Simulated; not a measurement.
A set of 12 reactions (ligand exchange), with CCSD(T)/CBS values in kJ/mol:

```json
{"reaction": "`FC(F)[O][ZnH]` + `NCF` → `FC[NH][ZnH]` + `OC(F)F`", "ΔE": "55.9"}
{"reaction": "`C[SiH2][S][SbH2]` + `OCO` → `C[SiH2]OCO` + `[SH][SbH2]`", "ΔE": "-21.2"}
{"reaction": "`CO[SiH2]S[SiH3]` + H₂S → `[SiH3]S[SiH2]S` + CH₃OH", "ΔE": "41.7"}
{"reaction": "`N[SiH2][S][GeH2][NH2]` + `N[SiH](N)F` → `[NH2][GeH2][NH][SiH](N)F` + `N[SiH2]S`", "ΔE": "38.5"}
{"reaction": "`B[SiH](O)[SiH3]` + H₂Te → `B[TeH]` + `O[SiH2][SiH3]`", "ΔE": "-99.5"}
{"reaction": "`C=C(F)O[SiH3]` + `C#C[SiH2]S` → `C#C[SiH2]S[SiH3]` + `C=C(O)F`", "ΔE": "19.0"}
{"reaction": "`B[SiH2]/C=C/O` + `CCN[SiH2]Cl` → `BN(CC)[SiH2]Cl` + `O/C=C/[SiH3]`", "ΔE": "-172.2"}
{"reaction": "`C[Si](C)(C)OBF` + `CC[SeH]` → `CC[Se]BF` + `C[Si](C)(C)O`", "ΔE": "78.7"}
{"reaction": "`[GeH3][SnH3]` + `N[SiH2]S` → `N[SiH2][S][GeH3]` + `[SnH4]`", "ΔE": "-1.5"}
{"reaction": "`N=[C](Cl)[GeH3]` + `O[SiH](Cl)Cl` → `Cl[SiH](Cl)[O][GeH3]` + `N=CCl`", "ΔE": "-53.7"}
{"reaction": "`N#[C][GeH2][SH]` + H₂S → `[SH][GeH2][SH]` + `C#N`", "ΔE": "-26.0"}
{"reaction": "`O[SiH2]C#[C][GeH2][OH]` + `NC=O` → `O=CN[SiH2]O` + `C#[C][GeH2][OH]`", "ΔE": "-30.6"}
```

Calculated with an electronic-structure code (gas phase, PBE0-D4/def2-TZVP geometries, no zero-point term in ΔE). CBS: MP2 limit from def2 TZ/QZ plus the TZ coupled-cluster correction, frozen cores. This one scheme is used for every species. Double bonds are as drawn, so ΔE can hold a change between cis and trans. DFT in def2-TZVPP. B3LYP here is the variant with VWN-RPA as its local correlation; programs differ in this. Elements past krypton have def2 core potentials. For Ge, Sb, Se, Sn, Te outer-core shells are correlated without core-valence functions, which leaves a few kJ/mol of doubt a bond. Scalar relativity is left out up to krypton. Each species was taken in one conformer, which may not be the lowest.

Problem. Give the mean, mean absolute and largest difference (level minus CCSD(T)/CBS, kJ/mol) for: r2SCAN-D4, PBE0-D4, B3LYP-D4, ωB97X-V, B2PLYP, PBE, r2SCAN, B3LYP, MP2/def2-TZVPP, SCS-MP2/def2-TZVPP, CCSD/def2-TZVPP, HF/def2-QZVPP, SCS-MP2/def2-QZVPP, MP2/CBS(def2). (Estimate.)

Solution. The program gave:
```tsv
level	mean	mean absolute	largest
r2SCAN-D4	2.5	5.2	24.3
PBE0-D4	2.5	7.8	27.5
B3LYP-D4	0.9	4.2	7.5
ωB97X-V	1.0	3.7	9.3
B2PLYP	0.5	3.7	-7.9
PBE	3.9	10.2	37.8
r2SCAN	2.6	5.2	24.7
B3LYP	1.9	4.9	-10.9
MP2/def2-TZVPP	-0.8	3.4	-8.7
SCS-MP2/def2-TZVPP	-1.3	5.2	-10.8
CCSD/def2-TZVPP	-0.3	5.4	-11.5
HF/def2-QZVPP	-2.3	17.9	-60.9
SCS-MP2/def2-QZVPP	-1.2	3.9	-9.7
MP2/CBS(def2)	-0.6	4.0	-9.4
```

The largest T1 diagnostic in the set is 0.016, for `NC=O` (customary mark 0.02).

CCSD(T)/CBS is a level of theory with its own doubt, and the functionals carry their triple-zeta basis error, so these figures describe this set and don't rank the functionals.

Wall-clock times of runs on species here (3 to 17 atoms): PBE0-D4/def2-TZVPP single point (46 runs), 0.25 to 11 s each on 2 to 4 threads, plus one NVIDIA H100 GPU for 5 of the runs; wB97X-V/def2-TZVPP single point (46 runs), 0.45 to 20 s each on 2 to 4 threads, plus one NVIDIA H100 GPU for 5 of the runs; MP2/def2-QZVPP single point (34 runs), 4.2 to 70 s each on 2 to 4 threads, plus one NVIDIA H100 GPU for 6 of the runs; PBE0-D4/def2-TZVP vibrational analysis (30 runs), 1.5 s to 6.4 min each on 2 to 4 threads, plus one NVIDIA H100 GPU for one of the runs. They ran on various AMD EPYC, Arm Neoverse and Intel Xeon processors (where recorded). Some hosts and some GPUs were shared, so the times are rough. The program was a development build.
